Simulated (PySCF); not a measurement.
**Polarisability and C₆ of At⁻ (astatine, charge -1)**

[Rn], closed-shell 1S. Computed with PySCF 2.14 in aug-cc-pVQZ-DK3, with scalar relativity by spin-free X2C-1e. Coupled (time-dependent) response in atomic units; α is the mean over directions.

| method | mean α (bohr³) | C₆ (like pair) | S(−4) |
| --- | --- | --- | --- |
| PBE | 87.59 | 1428 | 2249 |

S(−4) is the Cauchy moment in α(ω) = α(0) + S(−4) ω² + …

α(iu) at PBE:

```json
{"u (hartree)": "0", "α(iu) (bohr³)": "87.59"}
{"u (hartree)": "0.0500", "α(iu) (bohr³)": "82.50"}
{"u (hartree)": "0.100", "α(iu) (bohr³)": "71.53"}
{"u (hartree)": "0.200", "α(iu) (bohr³)": "50.40"}
{"u (hartree)": "0.300", "α(iu) (bohr³)": "35.97"}
{"u (hartree)": "0.500", "α(iu) (bohr³)": "20.52"}
{"u (hartree)": "0.750", "α(iu) (bohr³)": "12.13"}
{"u (hartree)": "1.00", "α(iu) (bohr³)": "8.149"}
{"u (hartree)": "1.50", "α(iu) (bohr³)": "4.590"}
{"u (hartree)": "2.00", "α(iu) (bohr³)": "3.038"}
{"u (hartree)": "3.00", "α(iu) (bohr³)": "1.666"}
{"u (hartree)": "5.00", "α(iu) (bohr³)": "0.7318"}
```

For an ion, C₆ is the dispersion term alone; charge-induced terms of lower order in 1/R come first.

Spin-orbit coupling, which splits the p, d and f shells strongly at this Z, is absent. The outer electron is barely bound at this level, so radii and moments hang on the diffuse functions.
